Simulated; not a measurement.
Program: an electronic-structure code.

Input file:

```yaml
crystal:
  periodic: [false, false, false]
  atoms:
    - { symbol: Ge, position_ang: [-1.0843, 0.1764, 1.6426] }
    - { symbol: H, position_ang: [-0.9117, -0.8779, 0.3678] }
    - { symbol: Si, position_ang: [0.4105, -0.2465, -0.7945] }
    - { symbol: H, position_ang: [-1.0315, 1.3869, 0.5836] }
    - { symbol: H, position_ang: [0.5173, 0.2499, 1.7342] }
    - { symbol: H, position_ang: [0.8694, -1.5924, -1.1555] }
    - { symbol: H, position_ang: [1.5869, 0.5531, -0.4926] }
    - { symbol: H, position_ang: [-0.3565, 0.3505, -1.8857] }
basis:
  gaussian: { orbitals: def2-SVP }
hamiltonian:
  xc: pbe
  dispersion: d4
neb:
  order_check: false
  images: 5
  f_tol: 0.05
  max_iterations: 60
  final_atoms:
    - { symbol: Ge, position_ang: [-1.0843, 0.1764, 1.6426] }
    - { symbol: H, position_ang: [-0.9117, -0.8779, 0.3678] }
    - { symbol: Si, position_ang: [0.4105, -0.2465, -0.7945] }
    - { symbol: H, position_ang: [-1.0315, 1.3869, 0.5836] }
    - { symbol: H, position_ang: [0.5173, 0.2499, 1.7342] }
    - { symbol: H, position_ang: [0.8694, -1.5924, -1.1555] }
    - { symbol: H, position_ang: [1.5869, 0.5531, -0.4926] }
    - { symbol: H, position_ang: [-0.3565, 0.3505, -1.8857] }
  initial_path:
    images:
      - { positions_ang: [[-1.0843, 0.1764, 1.6426], [-0.9117, -0.8779, 0.3678], [0.4105, -0.2465, -0.7945], [-1.0315, 1.3869, 0.5836], [0.5173, 0.2499, 1.7342], [0.8694, -1.5924, -1.1555], [1.5869, 0.5531, -0.4926], [-0.3565, 0.3505, -1.8857]] }
      - { positions_ang: [[-1.0843, 0.1764, 1.6426], [-0.9117, -0.8779, 0.3678], [0.4105, -0.2465, -0.7945], [-1.0315, 1.3869, 0.5836], [0.5173, 0.2499, 1.7342], [0.8694, -1.5924, -1.1555], [1.5869, 0.5531, -0.4926], [-0.3565, 0.3505, -1.8857]] }
      - { positions_ang: [[-1.0843, 0.1764, 1.6426], [-0.9117, -0.8779, 0.3678], [0.4105, -0.2465, -0.7945], [-1.0315, 1.3869, 0.5836], [0.5173, 0.2499, 1.7342], [0.8694, -1.5924, -1.1555], [1.5869, 0.5531, -0.4926], [-0.3565, 0.3505, -1.8857]] }
      - { positions_ang: [[-1.0843, 0.1764, 1.6426], [-0.9117, -0.8779, 0.3678], [0.4105, -0.2465, -0.7945], [-1.0315, 1.3869, 0.5836], [0.5173, 0.2499, 1.7342], [0.8694, -1.5924, -1.1555], [1.5869, 0.5531, -0.4926], [-0.3565, 0.3505, -1.8857]] }
      - { positions_ang: [[-1.0843, 0.1764, 1.6426], [-0.9117, -0.8779, 0.3678], [0.4105, -0.2465, -0.7945], [-1.0315, 1.3869, 0.5836], [0.5173, 0.2499, 1.7342], [0.8694, -1.5924, -1.1555], [1.5869, 0.5531, -0.4926], [-0.3565, 0.3505, -1.8857]] }
      - { positions_ang: [[-1.0843, 0.1764, 1.6426], [-0.9117, -0.8779, 0.3678], [0.4105, -0.2465, -0.7945], [-1.0315, 1.3869, 0.5836], [0.5173, 0.2499, 1.7342], [0.8694, -1.5924, -1.1555], [1.5869, 0.5531, -0.4926], [-0.3565, 0.3505, -1.8857]] }
      - { positions_ang: [[-1.0843, 0.1764, 1.6426], [-0.9117, -0.8779, 0.3678], [0.4105, -0.2465, -0.7945], [-1.0315, 1.3869, 0.5836], [0.5173, 0.2499, 1.7342], [0.8694, -1.5924, -1.1555], [1.5869, 0.5531, -0.4926], [-0.3565, 0.3505, -1.8857]] }
```

Run as:

```bash
$ dft run input.yaml --threads 2 --pin off --max-ram 3072MiB --backend cpu --events-out ev --progress --plain --runs-dir out
```

**Question.** What happens?

**Answer.** The program refused the input.

```
Error: invalid value for `neb.final_atoms`: is identical to crystal.atoms — the two endpoints must differ for a path to exist
```
